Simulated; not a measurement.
Geometry optimisation, RKS PBE0/STO-3G.

Input file:

```yaml
crystal:
  periodic: [false, false, false]
  atoms:
    - { symbol: F, position_ang: [-1.2546, -1.9781, -0.3422] }
    - { symbol: Si, position_ang: [-0.3178, -0.6961, -0.1838] }
    - { symbol: Si, position_ang: [1.4246, -0.5773, -1.5724] }
    - { symbol: C, position_ang: [0.0344, -0.3009, 1.6026] }
    - { symbol: C, position_ang: [-0.7501, 0.832, 1.5958] }
    - { symbol: C, position_ang: [-1.2201, 0.9271, 0.141] }
    - { symbol: H, position_ang: [2.3092, 0.6362, -1.2968] }
    - { symbol: H, position_ang: [1.0792, -0.4955, -2.9937] }
    - { symbol: H, position_ang: [2.3623, -1.7393, -1.3732] }
    - { symbol: H, position_ang: [0.5022, -0.8332, 2.4151] }
    - { symbol: H, position_ang: [-0.9682, 1.5344, 2.4554] }
    - { symbol: H, position_ang: [-0.8291, 1.7792, -0.4079] }
    - { symbol: H, position_ang: [-2.3515, 0.8769, -0.025] }
basis:
  gaussian: { orbitals: STO-3G }
hamiltonian:
  xc: pbe0
relax:
  f_tol: 0.02
  max_steps: 40
scf:
  lower_state_search: "off"
output:
  orbitals: {}
```

Run as:

```bash
$ dft run input.yaml --threads 1 --pin off --max-ram 2048MiB --backend cpu --events-out ev --progress --plain --runs-dir out
```

Task: Where does it end, and by what steps?

Result: The run converged. Limits of this set-up: minimal basis. After 7 steps the energy has fallen by 0.442 eV; F1 moved furthest, 0.16 Å.

```
step  energy less start (eV)  largest force component (eV/Å)  accepted
   0                  0.0000                           2.676       yes
   1                 -0.3819                           0.521       yes
   2                 -0.4340                           0.293       yes
   3                 -0.4409                           0.123       yes
   4                 -0.4419                           0.058       yes
   5                 -0.4421                           0.025       yes
   6                 -0.4421                           0.050        no
   7                 -0.4422                           0.007       yes
```

```xyz
13
Properties=species:S:1:pos:R:3
F -1.230 -1.977 -0.502
Si -0.285 -0.675 -0.173
Si 1.495 -0.589 -1.568
C -0.015 -0.333 1.629
C -0.727 0.804 1.580
C -1.247 0.930 0.138
H 2.281 0.591 -1.298
H 1.071 -0.539 -2.947
H 2.347 -1.743 -1.406
H 0.507 -0.752 2.493
H -0.922 1.531 2.382
H -0.913 1.841 -0.377
H -2.341 0.876 0.064
```

Whether the end is a true minimum wasn't checked by a vibrational analysis.

The run took 19 s on 1 thread of Arm Neoverse V2, with other jobs on the host, peak memory 0.12 GiB.
